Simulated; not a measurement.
`C[CH2][Mg][F]` + NH₃ → `C[CH2][Mg][NH2]` + H–F at 700 K and 1 bar (ligand exchange at a Mg–F bond).

Gas-phase electronic energies from the program, PBE0-D4/def2-TZVP geometries. CCSD(T)/CBS is the MP2 limit (def2-TZVPP, def2-QZVPP) plus CCSD(T) − MP2 in def2-TZVPP, frozen cores. This one scheme is used for every species. For Mg outer-core shells are correlated without core-valence functions, which leaves a few kJ/mol of doubt a bond. Each species was taken in one conformer, which may not be the lowest.

| species | CCSD(T)/CBS energy (Eh) | H − E (kJ/mol) | S (J/(mol·K)) |
| --- | --- | --- | --- |
| `C[CH2][Mg][F]` | -378.86278 | 236.7 | 416.7 |
| NH₃ | -56.50880 | 116.9 | 226.5 |
| `C[CH2][Mg][NH2]` | -334.92798 | 307.9 | 474.2 |
| H–F | -100.39570 | 45.2 | 198.5 |

H − E and S are ideal-gas, rigid-rotor, harmonic terms from PBE0-D4/def2-TZVP, for one conformer and one mirror image of each species. 1 Eh = 2625.50 kJ/mol, R = 8.31446 J/(mol·K).

Problem. By hand: ΔE, ΔH, ΔS and ΔG.

Solution. ΔE = (-334.92798) + (-100.39570) − (-378.86278) − (-56.50880) = 0.04790 Eh = 125.8 kJ/mol. Δ(H − E) = 307.9 + 45.2 − 236.7 − 116.9 = -0.5, so ΔH = 125.3 kJ/mol. ΔS = 474.2 + 198.5 − 416.7 − 226.5 = 29.5 J/(mol·K). ΔG = 125.3 − 700 × (29.5)/1000 = 104.7 kJ/mol.

Problem. By hand: the equilibrium constant, and the temperature at which ΔG would vanish if ΔH and ΔS stayed fixed.

Solution. log₁₀ K = −ΔG/(RT ln 10) = -7.8. ΔG = 0 at ΔH/ΔS = 4247 K, far beyond where these terms or the molecules hold.

ΔH outweighs TΔS. A doubt of 5 kJ/mol in ΔE shifts log₁₀ K by 0.4 here. Other conformers and mirror images would add mixing entropy, several J/(mol·K) or more a flexible species. Modes under 60 cm⁻¹, often nearly free rotors, make the harmonic entropy too high. These are equilibria of isolated gas molecules and say nothing of rates. Largest T1 diagnostic: 0.010 (customary marks: 0.02 for closed shells, 0.045 for open ones).

Wall-clock times of runs on species here (2 to 11 atoms): PBE0-D4/def2-TZVPP single point (4 runs), 0.15 to 2.6 s each; PBE0-D4/def2-TZVP relaxation (4 runs), 0.76 to 17 s each; MP2/def2-QZVPP single point (2 runs), 15 to 17 s each; PBE0-D4/def2-TZVP vibrational analysis (4 runs), 1.2 s to 1.8 min each. They ran on 2 to 4 threads of AMD EPYC 7R13 or Arm Neoverse V2 (where recorded). Some hosts were shared, and the program was a development build.
